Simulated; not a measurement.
## Which method gave which barrier?

Saddle point of CH10OSi2, singlet (CH₆OSi ([CH3][O][SiH3]) + SiH₄ → CH₈OSi₂ ([CH3][O][SiH2][SiH3]) + H₂; bonds formed: Si1–Si8, H2–H7; bonds broken: Si1–H2, H7–Si8), PBE0-D4/def2-TZVP structure:

```xyz
14
angstrom
Si -0.1612 -0.4647 0.1607
H 0.2738 1.1886 -0.1759
O -1.4107 0.1610 1.0336
C -2.2873 1.1664 0.5806
H -0.5828 -0.8061 -1.2162
H 0.1892 -1.5165 1.1530
H 1.0469 0.5555 -0.2852
Si 2.2827 -0.9654 -0.5787
H -2.7200 0.9164 -0.3942
H -3.0941 1.2647 1.3080
H -1.7776 2.1320 0.4940
H 2.0584 -2.4022 -0.9104
H 3.2243 -0.9093 0.5772
H 2.9582 -0.3204 -1.7466
```

Computed with an electronic-structure code (basis: def2-TZVPP, with def2-QZVPP for the basis limit); correlated methods freeze the cores. Extrapolation: Hartree–Fock as exp(−7.88 √X), correlation as X^−2.97. Four methods, as single points on the PBE0-D4 structures, gave these electronic barriers from the start structure: 51.70, 57.55, 67.32, 88.78 kcal/mol.

The methods were, in alphabetical order, HF, MP2, PBE-D4, PBE0-D4. Which gave which? (A judgement: the text doesn't fix the answer.)

By the calculation: PBE-D4 51.70; PBE0-D4 57.55; MP2 67.32; HF 88.78 kcal/mol. For comparison, CCSD(T) at an estimated basis limit (MP2 extrapolated from triple and quadruple zeta, plus CCSD(T) − MP2 in triple zeta) gives 65.71 kcal/mol.

T1 diagnostic: at most 0.014.

Labels in which every atom is bracketed show which atoms are joined, not bond orders.

For scale, one of the runs: CCSD(T)/def2-TZVPP, 286 basis functions, launched by `dft run in.yaml --threads 8 --pin off --events-out ev --progress --plain --max-ram 19148MiB`. Time: 37 s of wall clock on 8 CPU threads of an Intel Xeon 6975P-C; the host was shared. Peak host memory: 8.8 GiB.
